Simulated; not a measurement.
Values are calculated unless marked as measured or tabulated.
All-electron atom: Fr III in [Hg] 6p5. Code: a radial shooting solver on a logarithmic mesh with Libxc functionals. Model: Dirac Kohn-Sham, Slater X-alpha with alpha = 0.667, spin-unpolarised, spherical densities, point nucleus; open shells are shared between the two j in proportion to 2j + 1.

Unscreened Slater integrals over Kohn-Sham orbitals (eV). Large and small components are both included.

| integral | value |
|---|---|
| F0(6p3/2,6p3/2) | 10.964 |
| F2(6p3/2,6p3/2) | 5.9894 |
| F0(6p3/2,6p1/2) | 11.564 |
| G2(6p3/2,6p1/2) | 6.0504 |
| F0(6p3/2,6s1/2) | 12.154 |
| G1(6p3/2,6s1/2) | 7.2137 |
| F0(6p3/2,5d5/2) | 13.460 |
| F2(6p3/2,5d5/2) | 4.3017 |
| G1(6p3/2,5d5/2) | 1.3579 |
| G3(6p3/2,5d5/2) | 1.2566 |
| F0(6p1/2,6p1/2) | 12.324 |
| F0(6p1/2,6s1/2) | 13.092 |
| G1(6p1/2,6s1/2) | 8.8850 |
| F0(6p1/2,5d5/2) | 14.885 |
| G3(6p1/2,5d5/2) | 1.9269 |
| F0(6s1/2,6s1/2) | 14.073 |
| F0(6s1/2,5d5/2) | 16.560 |
| G2(6s1/2,5d5/2) | 3.2337 |
| F0(5d5/2,5d5/2) | 23.351 |
| F2(5d5/2,5d5/2) | 12.333 |
| F4(5d5/2,5d5/2) | 8.3360 |

Run time: the run behind this needed 0.25 s (wall time) on one thread (processor not recorded).
